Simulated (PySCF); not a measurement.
Input of a run (HF/6-31G* geometry optimisation, gas phase (PySCF 2.14.0)), started from GFN2-xTB:
```
{"job": {"xc": "HF", "basis": "6-31G*", "grid": 1, "kind": "geom"}, "charge": 0, "multiplicity": 1}
C      2.109772    -1.006535    -1.780887
C      0.971369    -0.697541    -1.172020
C      0.914591     0.383459    -0.166823
O      1.878634     1.046182     0.154221
C     -0.427955     0.623565     0.447427
C     -0.674217     1.790316     1.056630
N     -1.392280    -0.336389     0.214545
C     -2.130760    -0.812060     1.110009
H      2.179183    -1.789273    -2.517083
H      3.013668    -0.467664    -1.543861
H      0.042904    -1.208369    -1.377816
H      0.093398     2.542271     1.101533
H     -1.643696     2.030179     1.458912
H     -2.049930    -0.564405     2.171327
H     -2.889096    -1.525746     0.821974
```

Output (energies in Eh, forces in Eh/bohr):
```
step   0  E = -360.51935552  max force = 0.032015
step   1  E = -360.52232963  max force = 0.004620
step   2  E = -360.52180809  max force = 0.004621
step   3  E = -360.52253545  max force = 0.001792
step   4  E = -360.52251023  max force = 0.002540
step   5  E = -360.52260517  max force = 0.001171
step   6  E = -360.52258604  max force = 0.001215
step   7  E = -360.52261585  max force = 0.000617
step   8  E = -360.52261385  max force = 0.001012
step   9  E = -360.52262468  max force = 0.000313
optimisation converged
```

Q: Summarise the run.

A: The energy falls by 0.089 eV over 10 energy and gradient evaluations, the largest force component goes from 0.0320 to 3.1e-04 Eh/bohr, and the atoms move by 0.082 Å rms after alignment. The bond that changes most is C5–N7 (vinylic carbon bearing nitrogen to imine nitrogen), which lengthens by 0.028 Å. Bonds longer at the end by more than 0.005 Å: 3 of 14; shorter: 5. Among the angles that change most is C5–N7–C8, from 123.7° to 119.4°. The energy rose by more than 1e-6 Eh at steps 2, 4, 6 and 8. The first step brought 91 % of the lowering.

Q: What are the final bond lengths?

A: C1=C2 1.322 Å, C2–C3 1.492 Å, C3=O4 1.197 Å, C3–C5 1.508 Å, C5=C6 1.324 Å, C5–N7 1.409 Å, N7=C8 1.251 Å, C1–H9 1.075 Å, C1–H10 1.074 Å, C2–H11 1.072 Å, C6–H12 1.072 Å, C6–H13 1.074 Å, C8–H14 1.083 Å, C8–H15 1.078 Å. Numbering counts from 1 in the input's order; the species is `N(=C)C(C(=O)C=C)=C`.

The run used 126 basis functions and 76 SCF cycles in all. Time: 32 s of wall time; peak memory 0.54 GiB. Hardware: one thread of an Arm Neoverse V2, no GPU (shared host).

Whether it is a minimum is left open (no frequencies). The numbers are those of one conformer.

The values belong to the conformer `[CH2:1]=[CH:2][C:3](=[O:4])[C:5](=[CH2:6])[N:7]=[CH2:8]`: C1–C2–C3–O4 2°, C2–C3–C5–C6 -162°, C3–C5–N7–C8 133°.
